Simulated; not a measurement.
A set of 12 reactions (ligand exchange), with CCSD(T)/CBS values in kJ/mol:

```csv
reaction,ΔE
`FCO[SiH2]F` + `O[SiH2][SiH3]` → `F[SiH2]O[SiH2][SiH3]` + `OCF`,-28.4
`[SiH3][SiH2]BC=S` + `BN[SiH2]Cl` → `BN([SiH2][SiH3])[SiH2]Cl` + `BC=S`,-36.1
`[SiH3][SiH2][O][SnH3]` + `O=C(O)O` → `O=C(O)O[SiH2][SiH3]` + `[OH][SnH3]`,21.7
`[GeH3][C]#[C][GeH3]` + `[SiH3][SeH]` → `[SiH3][Se][GeH3]` + `C#[C][GeH3]`,-45.0
`CB(O)O` + H–F → `CB(O)F` + H₂O,-30.7
`C[O][W]([F])(=[S])=[S]` + HCl → `[F][W](=[S])(=[S])[Cl]` + CH₃OH,-5.4
`C[N](C)[Sn]([F])([F])[F]` + H–F → `[F][Sn]([F])([F])[F]` + `CNC`,-15.0
`C[SiH](O)[SiH3]` + PH₃ → `C[SiH](O)P` + SiH₄,-30.9
`COB(F)S` + NH₃ → `COB(N)F` + H₂S,-40.8
`Br[SiH2]Br` + `BO` → `BO[SiH2]Br` + HBr,3.0
`Br[SiH2]Br` + H₂Se → `[SeH][SiH2]Br` + HBr,28.3
`C#C[SiH](C)OC` + HCl → `C#C[SiH](C)Cl` + CH₃OH,1.1
```

Calculated with an electronic-structure code (gas phase, PBE0-D4/def2-TZVP geometries, no zero-point term in ΔE). CBS: MP2 limit from def2 TZ/QZ plus the TZ coupled-cluster correction, frozen cores. Small cases extrapolate CCSD(T) itself. DFT in def2-TZVPP. B3LYP here is the variant with VWN-RPA as its local correlation; programs differ in this. Elements past krypton have def2 core potentials. For Br, Ge, Se, Sn, W outer-core shells are correlated without core-valence functions, which leaves a few kJ/mol of doubt a bond. Scalar relativity is left out up to krypton. Each species was taken in one conformer, which may not be the lowest. Close contacts that the SMILES don't draw, and that count in the energies: S···B 2.18 Å in `[SiH3][SiH2]BC=S`; S···B 2.17 Å in `BC=S`.

Q: Give the mean, mean absolute and largest difference (level minus CCSD(T)/CBS, kJ/mol) for: PBE-D4, r2SCAN-D4, ωB97X-V, ωB97M-V, B2PLYP, PBE, r2SCAN, B3LYP, HF/def2-TZVPP, MP2/def2-TZVPP, SCS-MP2/def2-TZVPP, CCSD/def2-TZVPP, HF/def2-QZVPP, HF/CBS(def2). (Best estimate.)

A: Computed: 
| level | mean | mean absolute | largest |
| --- | --- | --- | --- |
| PBE-D4 | 1.9 | 6.2 | 20.9 |
| r2SCAN-D4 | 0.0 | 3.8 | -15.6 |
| ωB97X-V | -0.4 | 3.2 | -14.6 |
| ωB97M-V | -1.4 | 2.7 | -12.0 |
| B2PLYP | -0.8 | 3.1 | -14.4 |
| PBE | 1.8 | 7.4 | 26.0 |
| r2SCAN | -0.1 | 4.2 | -18.0 |
| B3LYP | -0.6 | 5.3 | -22.3 |
| HF/def2-TZVPP | -3.9 | 9.5 | -30.9 |
| MP2/def2-TZVPP | -0.5 | 3.0 | -10.1 |
| SCS-MP2/def2-TZVPP | -1.1 | 3.2 | -7.4 |
| CCSD/def2-TZVPP | 0.2 | 3.5 | -6.8 |
| HF/def2-QZVPP | -4.5 | 10.3 | -35.1 |
| HF/CBS(def2) | -4.6 | 10.4 | -35.6 |

The largest T1 diagnostic in the set is 0.022, for `[F][W](=[S])(=[S])[Cl]` (customary mark 0.02).

CCSD(T)/CBS is a level of theory with its own doubt, and the functionals carry their triple-zeta basis error, so these figures describe this set and don't rank the functionals.

Wall-clock times of runs on species here (2 to 15 atoms): PBE-D4/def2-TZVPP single point (43 runs), 0.2 to 13 s each on 2 to 8 threads, plus one NVIDIA H100 GPU for 4 of the runs; B97M-V/def2-TZVPP single point (35 runs), 0.45 to 12 s each on 2 to 8 threads, plus one NVIDIA H100 GPU for 2 of the runs; CCSD(T)/def2-TZVPP single point (43 runs), 0.25 s to 5.9 min each on 2 to 8 threads, plus one NVIDIA H100 GPU for 8 of the runs; PBE0-D4/def2-TZVP vibrational analysis (35 runs), 0.8 s to 3.3 min each on 2 to 8 threads, plus one NVIDIA H100 GPU for 2 of the runs. They ran on various AMD EPYC, Arm Neoverse and Intel Xeon processors (where recorded). Some hosts and some GPUs were shared with other jobs. The program was a development build.
